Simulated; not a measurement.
Reaction (ligand exchange at a Ta–F bond): `[OH][Ta]([OH])([F])([F])[F]` + CH₃OH → `C[O][Ta]([OH])([OH])([F])[F]` + H–F

Computed with an electronic-structure code on PBE0-D4/def2-TZVP structures; ΔE is electronic, products minus reactants. CCSD(T)/CBS is the MP2 limit (def2-TZVPP, def2-QZVPP) plus CCSD(T) − MP2 in def2-TZVPP, frozen cores. This one scheme is used for every species. DFT in def2-TZVPP. Elements past krypton have def2 core potentials. For Ta outer-core shells are correlated without core-valence functions, which leaves a few kJ/mol of doubt a bond. Each species was taken in one conformer, which may not be the lowest.

(1) Is it downhill or uphill in electronic energy at CCSD(T)/CBS, and by how much? (Best estimate.)

(2) What do these levels give: PBE0-D4, ωB97X-V, PBE, r2SCAN, HF/CBS(def2), MP2/CBS(def2)? (Best estimate.)

Largest T1 diagnostic among the species: 0.018.

Results:

(1) The calculation gave: Nearly level: ΔE = +0.02 eV.

(2) Computed: PBE0-D4 0.11, ωB97X-V 0.17, PBE 0.16, r2SCAN 0.17, HF/CBS(def2) 0.24, MP2/CBS(def2) -0.03 eV.

The D4 term adds −0.06 eV with B3LYP and −0.04 eV with PBE0; it sums over pairs of atoms, weighted by their polarisabilities, and B3LYP, whose exchange is more repulsive, gets the larger term. In def2-TZVPP, CCSD(T) changes the Hartree–Fock value by −0.21 eV (the triples alone add −0.03 eV) and MP2 changes it by −0.27 eV.

B3LYP here is the variant with VWN-RPA as its local correlation; programs differ in this.

Wall-clock times of runs on species here (2 to 12 atoms): PBE0-D4/def2-TZVPP single point (4 runs), 0.15 to 2.2 s each on 2 to 4 threads, plus one NVIDIA H100 GPU for one of the runs; CCSD(T)/def2-QZVPP single point (2 runs), 0.75 to 87 s each on 2 threads. The processor was AMD EPYC 7R13 (where recorded). Some hosts and some GPUs were shared, and the program was a development build.
